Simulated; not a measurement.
The gradient vanishes at this geometry of Ga(Me)Cl (point group Cs).

```xyz
6

Ga     0.8193    -0.5219     1.0149
C     -0.0333     0.5805    -0.4594
H     -0.9655     0.0801    -0.7503
H      0.6643     0.6359    -1.3048
H     -0.2294     1.5907    -0.0783
Cl    -0.2553    -2.3655     1.5778
```
Charge 0, spin multiplicity 2.

**Question.** Is this stationary point a minimum or a saddle point for PBE/def2-TZVP, unrestricted? Give the evidence from the Hessian.

**Answer.** First-order saddle, 48i cm⁻¹. Modes (cm⁻¹): 48i, 128, 355, 472, 633, 672 (the lowest ones). The lowest imaginary mode moves mainly H4, H5, H3. Stepping along it and relaxing lowers the energy by 0.006 eV: the bonds are kept (that point against this one: another conformation, Cl–Ga–C–H torsions 59/180° against 2/119/122°), and the point group is then Cs (minimum). At the final point <S²> = 0.75.
